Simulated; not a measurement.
Program: an electronic-structure code. Geometries: PBE0-D4/def2-TZVP. ΔE: electronic, gas phase. CCSD(T)/CBS is the MP2 limit (def2-TZVPP, def2-QZVPP) plus CCSD(T) − MP2 in def2-TZVPP, frozen cores. DFT in def2-TZVPP. For Ga outer-core shells are correlated without core-valence functions, which leaves a few kJ/mol of doubt a bond. Scalar relativity is left out up to krypton. One conformer a species, not always the lowest.

`C[NH][GaH][CH3]` + `[OH][AlH][O]CF` → `[CH3][GaH][O]CF` + `C[NH][AlH][OH]`  (redistribution)

Question: Is it downhill or uphill in electronic energy at CCSD(T)/CBS, and by how much? (Estimate.)

Answer: The calculation gave: Uphill: ΔE = +33.4 kJ/mol.

Question: What do these levels give: ωB97X-V, ωB97M-V, B2PLYP, PBE0, CCSD(T)/def2-TZVPP, HF/def2-QZVPP? (Best estimate.)

Answer: The calculation gave: ωB97X-V 28.3, ωB97M-V 29.1, B2PLYP 30.7, PBE0 29.6, CCSD(T)/def2-TZVPP 30.9, HF/def2-QZVPP 27.8 kJ/mol.

Largest T1 diagnostic among the species: 0.013.

In def2-TZVPP, CCSD(T) changes the Hartree–Fock value by +3.3 kJ/mol (the triples alone add +0.0 kJ/mol) and MP2 changes it by +4.4 kJ/mol.

Wall-clock times of runs on species here (9 to 12 atoms): PBE0-D4/def2-TZVPP single point (4 runs), 2.5 to 3.9 s each; PBE0-D4/def2-TZVP vibrational analysis (3 runs), 2.1 to 2.4 min each. They ran on 2 to 4 threads of various AMD EPYC and Arm Neoverse processors. The hosts were shared with other jobs. The program was a development build.
